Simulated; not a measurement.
Geometry optimisation, DFT PBE, scalar-relativistic, plane waves, PAW.

Input:

```yaml
crystal:
  lattice:
    - [5.048742, 0.0, 0.0]
    - [2.524371, 4.372339, 0.0]
    - [0.0, 0.0, 16.676426]
  atoms:
    - { symbol: H, position: [0.1666667, 0.1666667, 0.0599649] }
    - { symbol: H, position: [0.6666667, 0.1666667, 0.0599649] }
    - { symbol: H, position: [0.1666667, 0.6666667, 0.0599649] }
    - { symbol: H, position: [0.6666667, 0.6666667, 0.0599649] }
    - { symbol: C, position: [0.1666667, 0.1666667, 0.1259263] }
    - { symbol: C, position: [0.6666667, 0.1666667, 0.1259263] }
    - { symbol: C, position: [0.1666667, 0.6666667, 0.1259263] }
    - { symbol: C, position: [0.6666667, 0.6666667, 0.1259263] }
    - { symbol: C, position: [-0.1666667, 0.3333333, 0.1568253] }
    - { symbol: C, position: [0.3333333, 0.3333333, 0.1568253] }
    - { symbol: C, position: [-0.1666667, 0.8333333, 0.1568253] }
    - { symbol: C, position: [0.3333333, 0.8333333, 0.1568253] }
    - { symbol: C, position: [-0.1666667, 0.3333333, 0.2495223] }
    - { symbol: C, position: [0.3333333, 0.3333333, 0.2495223] }
    - { symbol: C, position: [-0.1666667, 0.8333333, 0.2495223] }
    - { symbol: C, position: [0.3333333, 0.8333333, 0.2495223] }
    - { symbol: C, position: [0.0, 0.0, 0.2804213] }
    - { symbol: C, position: [0.5, 0.0, 0.2804213] }
    - { symbol: C, position: [0.0, 0.5, 0.2804213] }
    - { symbol: C, position: [0.5, 0.5, 0.2804213] }
    - { symbol: "N", position: [0.0763769, 0.0238236, 0.403949] }
    - { symbol: "N", position: [-0.1634871, 0.2372032, 0.4099455] }
basis:
  ecutwfc: 420.0
kpoints:
  mp_grid: { grid: [3, 3, 1] }
hamiltonian:
  xc: pbe
  pseudopotentials: { kind: paw, paw: { folder: soft_1 } }
scf:
  occupations: { method: gaussian, width: 0.02 }
  lower_state_search: "off"
relax:
  f_tol: 0.03
  max_steps: 60
  adjacent_minimum: "off"
  constraints: [{ sites: [0, 1, 2, 3, 4, 5, 6, 7, 8, 9, 10, 11] }]
```

Run as:

```bash
$ dft run input.yaml --threads 1 --pin off --max-ram 3072MiB --backend cpu --events-out ev --progress --plain --runs-dir out
```

Question: Where does it end, and by what steps?

Answer: The run converged. Limits of this set-up: thin slab, slab without dipole correction, no dispersion correction for a molecule that may bind weakly. After 13 steps the energy has fallen by 3.005 eV; N22 moved furthest, 1.14 Å. Joined: C17–N21 (2.11 → 1.58 Å), C20–N22 (2.66 → 1.58 Å).

```
step  energy less start (eV)  largest force component (eV/Å)  accepted
   0                  0.0000                           4.610       yes
   1                 -1.6074                           3.628       yes
   2                 -2.0601                           2.548       yes
   3                 -2.1948                           0.995       yes
   4                 -2.2796                           0.628       yes
   5                 -2.4095                           1.352       yes
   6                 -2.5852                           2.121       yes
   7                 -2.7613                           1.981       yes
   8                 -2.9447                           1.058       yes
   9                 -2.9822                           0.721       yes
  10                 -2.9989                           0.263       yes
  11                 -3.0044                           0.054       yes
  12                 -3.0049                           0.038       yes
  13                 -3.0049                           0.006       yes
```

```xyz
22
Lattice="5.0487 0.0000 0.0000 2.5244 4.3723 0.0000 0.0000 0.0000 16.6764" Properties=species:S:1:pos:R:3
H 1.262 0.729 1.000
H 3.787 0.729 1.000
H 2.524 2.915 1.000
H 5.049 2.915 1.000
C 1.262 0.729 2.100
C 3.787 0.729 2.100
C 2.524 2.915 2.100
C 5.049 2.915 2.100
C 0.000 1.457 2.615
C 2.524 1.457 2.615
C 1.262 3.644 2.615
C 3.787 3.644 2.615
C 0.045 1.483 4.112
C 2.540 1.453 4.244
C 1.266 3.660 4.244
C 3.800 3.652 4.319
C -0.006 0.082 4.714
C 2.535 0.007 4.564
C 1.302 2.210 4.525
C 3.855 2.141 4.714
N -0.341 0.544 6.184
N -0.962 1.619 6.184
```

The run took 2.4 min on 1 thread of Arm Neoverse V1, on a shared host, peak memory 0.5 GiB.
